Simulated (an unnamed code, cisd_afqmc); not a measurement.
System: CHClF₂, charge 0, singlet. CHClF2 (chloro(difluoro)methane, SMILES FC(Cl)F).
B3LYP-D3(BJ)/def2-TZVP minimum from the unnamed code:
```xyz
5

F     -0.9293     1.1547    -0.2887
C     -0.4772     0.0446     0.3178
F     -1.0941    -1.0146    -0.2314
Cl     1.2802    -0.0951     0.0818
H     -0.6909     0.0890     1.3835
```
Charge 0, spin multiplicity 1.

Atomisation energy term by term, kcal/mol (programs: unnamed code, cisd_afqmc). Open shells are spin-unrestricted; no spin-orbit coupling. Correlated methods leave the cores frozen. Rows without X2C or -DK are non-relativistic. AFQMC/CISD: phaseless, guided by CISD from CCSD amplitudes; bars are statistical, one sigma. Outlying blocks are dropped, and bars are widened where a walk drifts. Over all cases where full CI ran beside it in this data, AFQMC minus full CI had a median of +0.1 mEh and passed +0.4 mEh in a tenth of the cases. CBS(X,Y): correlation extrapolated as X^-3, Hartree-Fock from the larger set (Q,5: extrapolated as (X+1)exp(-9√X)). A bracket is a step between two methods taken in the basis named. '+ core + X2C': CCSD(T) terms for core correlation (cc-pwCVTZ, 1s frozen past Ne) and scalar relativity (cc-pVTZ-DK). For partners of very few electrons the exact lower level stands in for a higher one.

| term | basis | kcal/mol |
|---|---|---|
| Hartree-Fock | CBS(cc-pV(Q+d)Z,cc-pV(5+d)Z) | 279.39 |
| CCSD correlation | CBS(cc-pV(Q+d)Z,cc-pV(5+d)Z) | 126.30 |
| (T) | CBS(cc-pV(Q+d)Z,cc-pV(5+d)Z) | 11.55 |
| CCSDT(Q) - CCSD(T) | cc-pV(D+d)Z | 0.61 |
| core correlation | cc-pwCVTZ | 1.26 |
| scalar relativity | X2C, cc-pVTZ-DK | -0.66 |
| minus zero-point energy | B3LYP-D3(BJ)/def2-TZVP, harmonic | -14.55 |
| sum: D0 |  | 403.9 |

The step beyond CCSD(T) by other levels: AFQMC/CISD in cc-pV(T+d)Z 1.09 ± 0.27 kcal/mol.
